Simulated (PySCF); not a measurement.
PySCF job for B(H)(SMe)2 (C2H7BS2), SMILES S(BSC)C, PBE/def2-TZVP. Coordinates come from a B3LYP-D3(BJ)/def2-SVP optimisation. The structure was generated by enumeration, and PubChem lists no compound with its InChIKey, so it may never have been made. The values are those of a single conformer.

```python
import numpy as np
from pyscf import gto, scf, dft, lo
from pyscf.data import radii
from pyscf.prop.polarizability import rks as pol

mol = gto.M(
    atom='''
    B    -0.26554885   -0.15742865    0.09730045
    H    -1.25929344   -0.61873182    0.59844674
    S    -0.39387214    1.12538531   -1.14832283
    C    -2.20874940    1.35494126   -1.28265132
    H    -2.69446000    0.42728693   -1.61311957
    H    -2.37955625    2.13869507   -2.03274950
    H    -2.63201094    1.67659200   -0.32191318
    S     1.35322345   -0.74832875    0.59132665
    C     0.93569001   -2.01476404    1.85082268
    H     0.40005035   -1.56125867    2.69527035
    H     1.88392206   -2.43680768    2.20976940
    H     0.32809348   -2.81601975    1.40984444
    ''',
    basis='def2-TZVP',
    charge=0,
    spin=0,
    max_memory=1600,
    verbose=4,
)
mf = dft.RKS(mol, xc='pbe').density_fit(auxbasis='def2-universal-jkfit')
mf.grids.level = 3
mf.conv_tol = 1e-10
mf.max_cycle = 100
mf.kernel()
mf.analyze()

# [left out here: the lines that compute and print the populations, bond orders and multipoles]
```

Log of the run:

```
[...]
MO #149 energy= 2.25472212102483   occ= 0
MO #150 energy= 2.26503807928312   occ= 0
MO #151 energy= 2.30367819772679   occ= 0
MO #152 energy= 2.36552321591031   occ= 0
MO #153 energy= 2.37680895481544   occ= 0
MO #154 energy= 2.39430130552248   occ= 0
MO #155 energy= 2.45742217625798   occ= 0
MO #156 energy= 2.46329031347948   occ= 0
MO #157 energy= 2.46893321617307   occ= 0
MO #158 energy= 2.48228573790627   occ= 0
MO #159 energy= 2.52412432633541   occ= 0
MO #160 energy= 2.53722927739328   occ= 0
MO #161 energy= 2.54360449106565   occ= 0
MO #162 energy= 2.5816993116682    occ= 0
MO #163 energy= 2.61750733133908   occ= 0
MO #164 energy= 2.62047808971413   occ= 0
MO #165 energy= 2.64843757109088   occ= 0
MO #166 energy= 2.68637097262577   occ= 0
MO #167 energy= 2.70232595075086   occ= 0
MO #168 energy= 2.73628385838773   occ= 0
MO #169 energy= 2.77451299687451   occ= 0
MO #170 energy= 2.90666376966657   occ= 0
MO #171 energy= 2.91535133934712   occ= 0
MO #172 energy= 2.94561553666306   occ= 0
MO #173 energy= 2.94907288630001   occ= 0
MO #174 energy= 2.96436211837983   occ= 0
MO #175 energy= 2.97290673622342   occ= 0
MO #176 energy= 2.99845593525618   occ= 0
MO #177 energy= 3.02179427135258   occ= 0
MO #178 energy= 3.10857038694092   occ= 0
MO #179 energy= 3.23876552415835   occ= 0
MO #180 energy= 3.24237029392024   occ= 0
MO #181 energy= 3.2730243747564    occ= 0
MO #182 energy= 3.27751115321811   occ= 0
MO #183 energy= 3.34129054440814   occ= 0
MO #184 energy= 3.36407953620873   occ= 0
MO #185 energy= 3.42812440738119   occ= 0
MO #186 energy= 3.44260083389913   occ= 0
MO #187 energy= 3.45592204235082   occ= 0
MO #188 energy= 3.45940131409473   occ= 0
MO #189 energy= 3.5128948942445    occ= 0
MO #190 energy= 3.53722832796835   occ= 0
MO #191 energy= 3.57062111852366   occ= 0
MO #192 energy= 3.60932560567278   occ= 0
MO #193 energy= 4.07899378005782   occ= 0
MO #194 energy= 4.08171395521307   occ= 0
MO #195 energy= 4.10558244588923   occ= 0
MO #196 energy= 4.11413935262425   occ= 0
MO #197 energy= 4.2886361443072    occ= 0
MO #198 energy= 4.29602900539213   occ= 0
MO #199 energy= 8.73865562941629   occ= 0
MO #200 energy= 8.75503903893984   occ= 0
MO #201 energy= 9.04334080672764   occ= 0
MO #202 energy= 9.10181287523027   occ= 0
MO #203 energy= 9.31931823822841   occ= 0
MO #204 energy= 9.37573855195932   occ= 0
MO #205 energy= 14.1474505329511   occ= 0
MO #206 energy= 19.0839816443158   occ= 0
MO #207 energy= 19.2020021655071   occ= 0
MO #208 energy= 21.8320870354634   occ= 0
MO #209 energy= 21.8564551824803   occ= 0
 ** Mulliken pop on meta-lowdin orthogonal AOs  **
 ** Mulliken pop  **
pop of  0 B 1s            1.99961
pop of  0 B 2s            0.90448
pop of  0 B 3s            0.00759
pop of  0 B 4s            0.00047
pop of  0 B 5s            0.00034
pop of  0 B 2px           0.91302
pop of  0 B 2py           0.70455
pop of  0 B 2pz           0.70252
pop of  0 B 3px           0.00729
pop of  0 B 3py           0.00416
pop of  0 B 3pz           0.00396
pop of  0 B 4px           0.00048
pop of  0 B 4py           0.00031
pop of  0 B 4pz           0.00030
pop of  0 B 3dxy          0.00142
pop of  0 B 3dyz          0.00323
pop of  0 B 3dz^2         0.00227
pop of  0 B 3dxz          0.00131
pop of  0 B 3dx2-y2       0.00230
pop of  0 B 4dxy          0.00032
pop of  0 B 4dyz          0.00017
pop of  0 B 4dz^2         0.00015
pop of  0 B 4dxz          0.00034
pop of  0 B 4dx2-y2       0.00043
pop of  0 B 4f-3          0.00070
pop of  0 B 4f-2          0.00098
pop of  0 B 4f-1          0.00098
pop of  0 B 4f+0          0.00056
pop of  0 B 4f+1          0.00022
pop of  0 B 4f+2          0.00105
pop of  0 B 4f+3          0.00031
pop of  1 H 1s            0.97086
pop of  1 H 2s            0.00323
pop of  1 H 3s            0.00133
pop of  1 H 2px           0.00053
pop of  1 H 2py           0.00016
pop of  1 H 2pz           0.00017
pop of  2 S 1s            1.99999
pop of  2 S 2s            1.99960
pop of  2 S 3s            1.65673
pop of  2 S 4s            0.00465
pop of  2 S 5s            0.00022
pop of  2 S 2px           1.99980
pop of  2 S 2py           1.99985
pop of  2 S 2pz           1.99985
pop of  2 S 3px           1.13946
pop of  2 S 3py           1.51131
pop of  2 S 3pz           1.53468
pop of  2 S 4px           0.00613
pop of  2 S 4py           0.00350
pop of  2 S 4pz           0.00323
pop of  2 S 5px           0.00063
pop of  2 S 5py           0.00041
pop of  2 S 5pz           0.00037
pop of  2 S 6px           0.00015
pop of  2 S 6py           0.00009
pop of  2 S 6pz           0.00009
pop of  2 S 3dxy          0.00263
pop of  2 S 3dyz          0.00749
pop of  2 S 3dz^2         0.00434
pop of  2 S 3dxz          0.00262
pop of  2 S 3dx2-y2       0.00700
pop of  2 S 4dxy          0.00051
pop of  2 S 4dyz          0.00013
pop of  2 S 4dz^2         0.00023
pop of  2 S 4dxz          0.00048
pop of  2 S 4dx2-y2       0.00051
pop of  2 S 4f-3          0.00010
pop of  2 S 4f-2          0.00016
pop of  2 S 4f-1          0.00038
pop of  2 S 4f+0          0.00013
pop of  2 S 4f+1          0.00014
pop of  2 S 4f+2          0.00033
pop of  2 S 4f+3          0.00020
pop of  3 C 1s            1.99985
pop of  3 C 2s            1.08120
pop of  3 C 3s            0.00267
pop of  3 C 4s            0.00161
pop of  3 C 5s            0.00007
pop of  3 C 2px           0.97880
pop of  3 C 2py           1.15751
pop of  3 C 2pz           1.15965
pop of  3 C 3px           0.00246
pop of  3 C 3py           0.00192
pop of  3 C 3pz           0.00189
pop of  3 C 4px           0.00029
pop of  3 C 4py           0.00041
pop of  3 C 4pz           0.00041
pop of  3 C 3dxy          0.00092
pop of  3 C 3dyz          0.00122
pop of  3 C 3dz^2         0.00123
pop of  3 C 3dxz          0.00089
pop of  3 C 3dx2-y2       0.00185
pop of  3 C 4dxy          0.00025
pop of  3 C 4dyz          0.00014
pop of  3 C 4dz^2         0.00010
pop of  3 C 4dxz          0.00024
pop of  3 C 4dx2-y2       0.00009
pop of  3 C 4f-3          0.00006
pop of  3 C 4f-2          0.00013
pop of  3 C 4f-1          0.00054
pop of  3 C 4f+0          0.00022
pop of  3 C 4f+1          0.00039
pop of  3 C 4f+2          0.00036
pop of  3 C 4f+3          0.00066
pop of  4 H 1s            0.85833
pop of  4 H 2s            0.00428
pop of  4 H 3s            0.00276
pop of  4 H 2px           0.00020
pop of  4 H 2py           0.00051
pop of  4 H 2pz           0.00008
pop of  5 H 1s            0.85291
pop of  5 H 2s            0.00424
pop of  5 H 3s            0.00263
pop of  5 H 2px           0.00008
pop of  5 H 2py           0.00032
pop of  5 H 2pz           0.00030
pop of  6 H 1s            0.85831
pop of  6 H 2s            0.00428
pop of  6 H 3s            0.00276
pop of  6 H 2px           0.00018
pop of  6 H 2py           0.00008
pop of  6 H 2pz           0.00054
pop of  7 S 1s            1.99999
pop of  7 S 2s            1.99960
pop of  7 S 3s            1.65673
pop of  7 S 4s            0.00465
pop of  7 S 5s            0.00022
pop of  7 S 2px           1.99984
pop of  7 S 2py           1.99983
pop of  7 S 2pz           1.99983
pop of  7 S 3px           1.45396
pop of  7 S 3py           1.35509
pop of  7 S 3pz           1.37639
pop of  7 S 4px           0.00309
pop of  7 S 4py           0.00501
pop of  7 S 4pz           0.00476
pop of  7 S 5px           0.00027
pop of  7 S 5py           0.00059
pop of  7 S 5pz           0.00055
pop of  7 S 6px           0.00012
pop of  7 S 6py           0.00010
pop of  7 S 6pz           0.00010
pop of  7 S 3dxy          0.00503
pop of  7 S 3dyz          0.00542
pop of  7 S 3dz^2         0.00346
pop of  7 S 3dxz          0.00463
pop of  7 S 3dx2-y2       0.00555
pop of  7 S 4dxy          0.00028
pop of  7 S 4dyz          0.00039
pop of  7 S 4dz^2         0.00033
pop of  7 S 4dxz          0.00028
pop of  7 S 4dx2-y2       0.00058
pop of  7 S 4f-3          0.00021
pop of  7 S 4f-2          0.00036
pop of  7 S 4f-1          0.00030
pop of  7 S 4f+0          0.00011
pop of  7 S 4f+1          0.00006
pop of  7 S 4f+2          0.00034
pop of  7 S 4f+3          0.00006
pop of  8 C 1s            1.99985
pop of  8 C 2s            1.08120
pop of  8 C 3s            0.00267
pop of  8 C 4s            0.00161
pop of  8 C 5s            0.00007
pop of  8 C 2px           1.14986
pop of  8 C 2py           1.07246
pop of  8 C 2pz           1.07364
pop of  8 C 3px           0.00190
pop of  8 C 3py           0.00220
pop of  8 C 3pz           0.00217
pop of  8 C 4px           0.00056
pop of  8 C 4py           0.00028
pop of  8 C 4pz           0.00028
pop of  8 C 3dxy          0.00090
pop of  8 C 3dyz          0.00191
pop of  8 C 3dz^2         0.00128
pop of  8 C 3dxz          0.00085
pop of  8 C 3dx2-y2       0.00116
pop of  8 C 4dxy          0.00026
pop of  8 C 4dyz          0.00012
pop of  8 C 4dz^2         0.00015
pop of  8 C 4dxz          0.00023
pop of  8 C 4dx2-y2       0.00006
pop of  8 C 4f-3          0.00018
pop of  8 C 4f-2          0.00107
pop of  8 C 4f-1          0.00041
pop of  8 C 4f+0          0.00003
pop of  8 C 4f+1          0.00014
pop of  8 C 4f+2          0.00037
pop of  8 C 4f+3          0.00016
pop of  9 H 1s            0.85832
pop of  9 H 2s            0.00428
pop of  9 H 3s            0.00276
pop of  9 H 2px           0.00017
pop of  9 H 2py           0.00026
pop of  9 H 2pz           0.00036
pop of  10 H 1s           0.85291
pop of  10 H 2s           0.00424
pop of  10 H 3s           0.00263
pop of  10 H 2px          0.00044
pop of  10 H 2py          0.00014
pop of  10 H 2pz          0.00011
pop of  11 H 1s           0.85832
pop of  11 H 2s           0.00428
pop of  11 H 3s           0.00276
pop of  11 H 2px          0.00021
pop of  11 H 2py          0.00033
pop of  11 H 2pz          0.00025
 [note: PySCF takes these on meta-Lowdin orbitals]
 ** Mulliken atomic charges  **
charge of    0B =     -0.26582
charge of    1H =      0.02372
charge of    2S =      0.11187
charge of    3C =     -0.39805
charge of    4H =      0.13384
charge of    5H =      0.13954
charge of    6H =      0.13386
charge of    7S =      0.11187
charge of    8C =     -0.39805
charge of    9H =      0.13384
charge of   10H =      0.13953
charge of   11H =      0.13385
Dipole moment(X, Y, Z, Debye): -1.76064, -0.81784,  0.88746
Mulliken charges [-0.0059  0.0057 -0.0889 -0.3401  0.1435  0.1421  0.1434 -0.0888 -0.3401
  0.1435  0.1421  0.1435] spin [0. 0. 0. 0. 0. 0. 0. 0. 0. 0. 0. 0.]
lowdin charges [-1.1135  0.0577  0.66   -0.4792  0.116   0.1152  0.116   0.66   -0.4792
  0.116   0.1152  0.116 ] spin [0. 0. 0. 0. 0. 0. 0. 0. 0. 0. 0. 0.]
meta_lowdin charges [-0.2658  0.0237  0.1119 -0.398   0.1338  0.1395  0.1339  0.1119 -0.398
  0.1338  0.1395  0.1339] spin [0. 0. 0. 0. 0. 0. 0. 0. 0. 0. 0. 0.]
IAO charges [-0.2773  0.0204  0.1412 -0.5067  0.1625  0.169   0.1625  0.1412 -0.5067
  0.1625  0.169   0.1625] spin [0. 0. 0. 0. 0. 0. 0. 0. 0. 0. 0. 0.]
bond order B1-H2: Mayer 0.955, Wiberg (Lowdin) 0.896
bond order B1-S3: Mayer 1.378, Wiberg (Lowdin) 1.925
bond order B1-C4: Mayer 0.017, Wiberg (Lowdin) 0.222
bond order S3-C4: Mayer 1.009, Wiberg (Lowdin) 1.361
bond order C4-H5: Mayer 0.955, Wiberg (Lowdin) 0.935
bond order C4-H6: Mayer 0.953, Wiberg (Lowdin) 0.935
bond order C4-H7: Mayer 0.955, Wiberg (Lowdin) 0.935
bond order B1-S8: Mayer 1.378, Wiberg (Lowdin) 1.925
bond order S3-S8: Mayer 0.067, Wiberg (Lowdin) 0.168
bond order B1-C9: Mayer 0.017, Wiberg (Lowdin) 0.222
bond order S8-C9: Mayer 1.009, Wiberg (Lowdin) 1.361
bond order C9-H10: Mayer 0.955, Wiberg (Lowdin) 0.935
bond order C9-H11: Mayer 0.953, Wiberg (Lowdin) 0.935
bond order C9-H12: Mayer 0.955, Wiberg (Lowdin) 0.935
dipole / D [-1.7606 -0.8178  0.8875] traceless quadrupole (Buckingham) / D A [[-0.0441 -5.0677  4.6885]
 [-5.0677  0.393  -5.306 ]
 [ 4.6885 -5.306  -0.3489]]
ESP charges [ 0.0441  0.0063 -0.0909 -0.4528  0.1619  0.1942  0.1621 -0.0907 -0.4442
  0.1589  0.1934  0.1578]
Isotropic polarizability 84.9048290648
Polarizability anisotropy 6.73574975504
 [note: PySCF takes this from the diagonal elements alone; in this frame the off-diagonal ones are large (xy -17.95, xz 15.95, yz -24.93 bohr^3), so the true anisotropy is much larger]
```

Self-consistency was reached.
